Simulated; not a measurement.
The numbers below are computed, except where a source is named.
Species: Hs II. Configuration: [Rn] 5f14 6d4 7s2 6f1 (not the ground configuration). Code: a radial shooting solver on a logarithmic mesh with Libxc functionals. Model: non-relativistic Kohn-Sham, TASK exchange with Perdew-Wang LDA correlation, spin-polarised, spherical densities, point nucleus; open shells are filled with parallel spins first (spin-orbit coupling, left out, can overturn this in heavy ions); meta-GGA in the generalised Kohn-Sham scheme; relativity is left out, which matters for an element this heavy.

X-ray form factor f0, the Fourier transform of the density (f0(0) = 107):

sin(theta)/lambda (1/angstrom)  f0 (electrons)
0.05                                   104.854
0.1                                    101.341
0.15                                    96.823
0.2                                     91.882
0.25                                    86.922
0.3                                     82.104
0.4                                     73.194
0.5                                     65.512
0.6                                     59.018
0.8                                     48.773
1                                       41.315
1.25                                    34.788
1.5                                     29.928
2                                       21.983

Run time: the calculation behind this took 0.39 s on one thread of Arm Neoverse N1. The host was shared with other jobs.
